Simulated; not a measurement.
Neutral hafnium, 72 electrons, occupied as [Xe] 4f14 5d2 6s2.

All-electron calculation, scalar-relativistic Kohn-Sham, r2SCAN, spin-polarised, spherical densities, finite nucleus; open shells are filled with parallel spins first (spin-orbit coupling, left out, can overturn this in heavy ions); meta-GGA in the generalised Kohn-Sham scheme; Fermi nuclear charge, rms radius 5.347 fm. Program: a radial shooting solver on a logarithmic mesh with Libxc functionals.

Energy parts (Ry):
part                       energy
total                 -30155.5501
kinetic                33032.3109
electron-nucleus      -74387.4247
Hartree                11815.7727
exchange-correlation    -616.2091

Orbitals (lengths in bohr, moments of r in powers of bohr):
orbital  occ.  eigenvalue (Ry)      <r^2>
1s up       1        -4803.453  0.0004953
1s down     1        -4803.454  0.0004953
2s up       1        -823.3237   0.007640
2s down     1        -823.3173   0.007640
2p up       3        -722.7671   0.006286
2p down     3        -722.7625   0.006286
3s up       1        -188.2867    0.04966
3s down     1        -188.2879    0.04966
3p up       3        -158.0990    0.05034
3p down     3        -158.0998    0.05034
3d up       5        -122.3084    0.04189
3d down     5        -122.3062    0.04189
4s up       1        -38.32057     0.2476
4s down     1        -38.31834     0.2476
4p up       3        -28.37327     0.2816
4p down     3        -28.37167     0.2816
4d up       5        -15.45183     0.3325
4d down     5        -15.44944     0.3324
4f up       7         -1.25004     0.5993
4f down     7         -1.23762     0.5863
5s up       1         -5.06896      1.466
5s down     1         -5.01896      1.448
5p up       3         -2.72744      2.066
5p down     3         -2.64782      2.023
5d up       2         -0.23349      7.356
5d down     0         -0.12245      8.780
6s up       1         -0.41170      13.02
6s down     1         -0.34336      15.05
6p up       0         -0.10457      27.06
6p down     0         -0.07206      26.16

The highest occupied level is 5d up at -3.177 eV. Spin moment in Bohr magnetons: 2. For comparison, the ionisation energy in NIST's Atomic Spectra Database is 6.825 eV (measured). In exact Kohn-Sham theory the highest level is minus the ionisation energy, but local and semilocal functionals leave it too shallow, through self-interaction and a potential that decays too fast; potentials with the right tail come closer. The electron density at the nucleus is 1.282e+06 e/bohr^3 (large components only). Summed over all electrons, <r^2> = 72.64 bohr^2, which gives a Langevin (diamagnetic) susceptibility term of -57.5 x 10^-6 cm^3/mol.

The calculation behind this took 0.42 s on one thread (processor not recorded).
